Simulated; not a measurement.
Task: Name a neutral molecule of B, C, N and H with HOMO energy (B3LYP/def2-TZVPP) between -6.55 and -6.25 eV and HOMO energy (ωB97M-V/def2-TZVPP) between -8.90 and -8.60 eV (PBE0-D4/def2-TZVP geometry).

Result: `B/C=C(/B)N` (-6.54 eV, -8.81 eV); `BCN=C=C` (-6.40 eV, -8.80 eV); `BNC=C=C` (-6.52 eV, -8.87 eV); `C=C1CBN1` (-6.39 eV, -8.80 eV); `BNC(=C)C` (-6.51 eV, -8.88 eV); `BC(C)N=C=C` (-6.36 eV, -8.76 eV). Other molecules can fit too; these were computed, each in one conformer that needn't be the lowest.

B3LYP here is the variant with VWN-RPA as its local correlation; programs differ in this.

Wall times of runs on species here: PBE0-D4/def2-TZVP vibrational analysis (3 runs), 2.5 to 3.3 min each. They ran on 2 threads of AMD EPYC 9B14 or Arm Neoverse V2. Shared hosts; development build.
